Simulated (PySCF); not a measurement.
**Computed structure and properties of [Sm(mal)]+**

System: [Sm(mal)]+ (singlet in the valence; each metal's 4f electrons, 6 of them, lie in its core potential, out of spins and levels); start: template (C2v). Method: PySCF 2.14.0, RKS PBE0, Sm lcecp-0-SVP with ECP52, O def2-SVP, C def2-SVP, H def2-SVP; non-relativistic Hamiltonian with scalar-relativistic core potentials where named; density fitting; no spin-orbit coupling.

Input of the relaxation:

```python
mol = gto.M(atom='''
Sm     0.00000     0.00000    -0.98890
O      1.40000    -0.00000     1.26990
O     -1.40000     0.00000     1.26990
C      1.24000    -0.00000     2.52990
C     -1.24000     0.00000     2.52990
C      0.00000     0.00000     3.18990
H      2.17000    -0.00000     3.12990
H     -2.17000     0.00000     3.12990
H      0.00000     0.00000     4.26990''',
    basis={'Sm': 'lcecp-0-SVP', 'O': 'def2-SVP', 'C': 'def2-SVP', 'H': 'def2-SVP'},
    ecp={'Sm': 'lcecp-0-SVP'},
    charge=1, spin=0)
mf = dft.RKS(mol, xc='PBE0')
mf.grids.atom_grid = (50, 194)  # f atoms: unpruned, at least (60, 302)
mf = mf.density_fit()  # fitting sets: Sm AutoAux, O def2-universal-JKFIT, C def2-universal-JKFIT, H def2-universal-JKFIT
mf.conv_tol = 1e-08; mf.max_cycle = 55
mf.kernel(dm0)  # dm0: converged density of the start geometry
# quasi-Newton relaxation in Cartesian coordinates to a largest gradient under 0.00045 Eh/bohr, steps kept in the point group
```

Run from Python with OMP_NUM_THREADS=2; the lines above give its settings. Where DIIS fails, smearing, a level shift and second-order steps follow.
It took 44 s on 2 threads of Arm Neoverse V1, on a shared host, from the converged density of the start.

Course of the relaxation:

| step | energy above end (eV) | largest force component within the symmetry (eV/Å) |
| --- | --- | --- |
| 0 | 1.0406 | 3.605 |
| 1 | 0.6156 | 3.142 |
| 2 | 0.0159 | 0.318 |
| 3 | 0.0019 | 0.240 |
| 4 | 0.0002 | 0.050 |
| 5 | 0.0000 | 0.024 |
| 6 | 0.0000 | 0.009 |

Relaxed geometry (C2v):

```xyz
9

Sm    0.0000    0.0000   -0.5943
O     1.3983    0.0000    1.2134
O    -1.3983    0.0000    1.2134
C     1.2328    0.0000    2.4747
C    -1.2328    0.0000    2.4747
C     0.0000    0.0000    3.1365
H     2.1493    0.0000    3.0924
H    -2.1493    0.0000    3.0924
H     0.0000    0.0000    4.2271
```

| contact | Å |
| --- | --- |
| Sm1–O2 (mal) | 2.285 |

On the finer grid (75, 302):

The HOMO is not given (4f levels lie in the core) and the LUMO is not given (4f levels lie in the core). The dipole about the centre of mass is 3.87 D. The set of Mulliken populations of Sm1 outside the core potential is s 2.09, p 6.06, d 0.48, f 0.03 and the D3(BJ) dispersion energy (not in the energies) is -0.198 eV.

```csv
atom,Mulliken (e),Löwdin (e),spin (e)
Sm1,1.34,1.16,0.00
O2,-0.46,-0.25,0.00
O3,-0.46,-0.25,0.00
C4,0.27,0.18,0.00
C5,0.27,0.18,0.00
C6,-0.20,-0.17,0.00
H7,0.08,0.05,0.00
H8,0.08,0.05,0.00
H9,0.08,0.06,0.00
```

The 4f levels lie in the core potential and are missing. Their spin isn't counted.

On the grid (50, 194), as all that follows. Harmonic modes: a minimum; lowest 120 cm⁻¹ (negative: unstable), highest 3251 cm⁻¹, zero-point energy 1.562 eV.

Taking off one mal (charge -1, singlet; the rest: singlet) in vacuum, both parts rigid, costs 14.15 eV; the small basis without counterpoise inflates it. Most of it is the attraction of opposite charges; other ways to part are cheaper, and one spin state was tried for the rest.

Rigid scan of mal along the line from its metal:

distance to the donors' midpoint (Å), energy (eV) and a bar:
```
     1.51      0.915 ######
     1.61      0.373 ##
     1.71      0.085 #
     1.81      0.000 
     1.91      0.071 
     2.01      0.256 ##
     2.21      0.849 #####
     2.51      1.974 ############
     2.91      3.452 #####################
     3.41      4.932 ##############################
```

One start shape was tried, so this needn't be the lowest isomer.

An lcecp potential fixes the number of 4f electrons, so in runs with it no electron can move into or out of that shell.
